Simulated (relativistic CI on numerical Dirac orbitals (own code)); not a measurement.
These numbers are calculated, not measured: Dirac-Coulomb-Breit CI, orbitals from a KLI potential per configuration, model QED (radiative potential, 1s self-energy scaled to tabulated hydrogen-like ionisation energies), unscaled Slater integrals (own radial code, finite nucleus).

The strongest absorption lines from the ground level of an ion, among the configurations computed and to levels below about 20900 eV (vacuum wavelength in nm, gf): 0.06760 (0.44), 0.07357 (0.66), 0.07363 (1.2), 0.07365 (1.9), 0.07673 (0.6), 0.08961 (2.2), 0.09118 (0.26), 0.32855 (0.75).

(1) Which ion is it?
A. Ra81+
B. Tl74+
C. Ra83+
D. No95+

Results:

(1) A. Ra81+ has 7 electrons and the ground level 2s²2p³ ²P°3/2; the strongest line goes to 2s²2p²3d ²D5/2. The pattern of lines fixes the number of electrons, and along that sequence the line energies rise steadily with the charge (about as its square where n changes within one kind of shell, about linearly where n is kept but much faster in heavy ions where fine structure, which grows about as Z⁴, sets the gap, and irregularly where shells cross), which fixes Z. Configurations outside the model, such as inner-shell arrays, can give stronger lines. At this charge energies of transitions that change n are usually good to better than 1 %, and those within a shell (Δn = 0) to a few per cent.

LS names give the leading component of a level, which can be under half, so a name can repeat, a term be missing and a line seem to break the LS rules.

Time and hardware: the run behind this took 0.7 s of wall time on one thread (processor not recorded).
